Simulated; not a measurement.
Species: Po66+. Configuration: [Ar].

Calculated with a radial shooting solver on a logarithmic mesh with Libxc functionals: Dirac Kohn-Sham, relativistic LDA (MacDonald-Vosko exchange, VWN5 correlation), spin-unpolarised, spherical densities, finite nucleus; Fermi nuclear charge, rms radius 5.5628 fm.

Energy parts (hartree):
part                       energy
total                 -17235.9816
kinetic                20844.6870
electron-nucleus      -39680.8838
Hartree                 1755.8551
exchange-correlation    -155.6399

Orbitals (lengths in bohr, moments of r in powers of bohr):
orbital	occ.	eigenvalue (hartree)	<1/r>	<r^2>
1s1/2	2	-3590.596	104.6	0.0003388
2s1/2	2	-804.4829	26.21	0.004973
2p1/2	2	-783.2463	26.11	0.003480
2p3/2	4	-692.9029	20.63	0.004604
3s1/2	2	-315.9952	10.32	0.02879
3p1/2	2	-307.9453	10.24	0.02562
3p3/2	4	-284.1547	8.746	0.03032
3d3/2	0	-273.3877	8.614	0.02205
3d5/2	0	-267.9789	8.286	0.02328
4s1/2	0	-165.7646	5.345	0.1011

The highest occupied level is 3p3/2 at -7732.2 eV. For comparison, the ionisation energy in NIST's Atomic Spectra Database is 7810 eV (theoretical). In exact Kohn-Sham theory the highest level is minus the ionisation energy; the functional's error, spin-orbit coupling or QED terms that a run lacks, the filling of open shells and the uncertainty of a tabulated value can all part the two. The electron density at the nucleus is 3.154e+06 e/bohr^3. Summed over all electrons, <r^2> = 0.2661 bohr^2, which gives a Langevin (diamagnetic) susceptibility term of -0.211 x 10^-6 cm^3/mol. The density falls to 0.001 e/bohr^3 at r = 0.51 bohr.

Run time: the run behind this took 0.06 s of wall time on one thread (processor not recorded).
